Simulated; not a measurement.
`[CH3][AlH][O][SiH3]` + `C#CO` → `C#C[O][AlH][CH3]` + `O[SiH3]`  (ligand exchange at the Al–O bond)

Isolated molecules relaxed with PBE0-D4/def2-TZVP; ΔE leaves out vibrations. CBS: MP2 limit from def2 TZ/QZ plus the TZ coupled-cluster correction, frozen cores. This one scheme is used for every species. Functionals use def2-TZVPP. One conformer a species, not always the lowest.

```csv
level,ΔE (eV)
ωB97M-V,0.04
BHLYP,0.05
CCSD/def2-TZVPP,0.07
CCSD/CBS(def2),0.05
```

(1) What does CCSD(T)/CBS give? (Best estimate.)

Largest T1 diagnostic among the species: 0.013.

Answers

(1) Computed: +0.04 eV. The listed levels differ from it by 0.00, 0.01, 0.03, 0.01 eV.

In def2-TZVPP, CCSD(T) changes the Hartree–Fock value by −0.04 eV (the triples alone add −0.01 eV) and MP2 changes it by −0.06 eV. Leaving LDA and LC-ωPBE aside and taking each functional with its dispersion term where it has one, the values, not all of them listed here, spread over 0.07 eV, from revPBE-D4 to BHLYP-D4. At CCSD(T), def2-SVP lies +0.08 eV from the extrapolated value and def2-TZVPP +0.01 eV.

CCSD(T)/CBS has its own doubt, a few kJ/mol and more with outer-core shells, so smaller differences from it don't rank the levels.

Wall-clock times of runs on species here (5 to 11 atoms): revPBE-D4/def2-TZVPP single point (4 runs), 0.4 to 4.3 s each; PBE0-D4/def2-TZVP vibrational analysis (4 runs), 10 s to 3.7 min each. They ran on 2 to 4 threads of Arm Neoverse V1 or Arm Neoverse V2 (where recorded). Some hosts were shared, and the program was a development build.
